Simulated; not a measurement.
The copper ion Cu+, configuration [Ar] 3d10.

Method: non-relativistic Kohn-Sham, r2SCAN, spin-polarised, spherical densities, point nucleus; meta-GGA in the generalised Kohn-Sham scheme; computed with a radial shooting solver on a logarithmic mesh with Libxc functionals.

Energy parts (eV):
part                       energy
total                  -44632.692
kinetic                 44600.691
electron-nucleus      -106620.024
Hartree                 19211.104
exchange-correlation    -1824.462

Orbitals (lengths in bohr, moments of r in powers of bohr):
| orbital | occ. | eigenvalue (eV) | <r^2> | <r> |
|---|---|---|---|---|
| 1s | 2 | -8781.667 | 0.003753 | 0.05291 |
| 2s | 2 | -1058.144 | 0.06694 | 0.2383 |
| 2p | 6 | -926.8581 | 0.05288 | 0.2077 |
| 3s | 2 | -123.1867 | 0.6039 | 0.7227 |
| 3p | 6 | -81.8436 | 0.6752 | 0.7556 |
| 3d | 10 | -13.7336 | 1.375 | 1.001 |

The highest occupied level is 3d at -13.734 eV. The electron density at the nucleus is 1.663e+04 e/bohr^3. For comparison, the ionisation energy in NIST's Atomic Spectra Database is 20.292 eV (measured). In exact Kohn-Sham theory the highest level is minus the ionisation energy, but local and semilocal functionals leave it too shallow, through self-interaction and a potential that decays too fast; potentials with the right tail come closer. Summed over all electrons, <r^2> = 19.47 bohr^2, which gives a Langevin (diamagnetic) susceptibility term of -15.4 x 10^-6 cm^3/mol.

Time and hardware: the calculation behind this needed 0.13 s of wall time on one thread (processor not recorded).
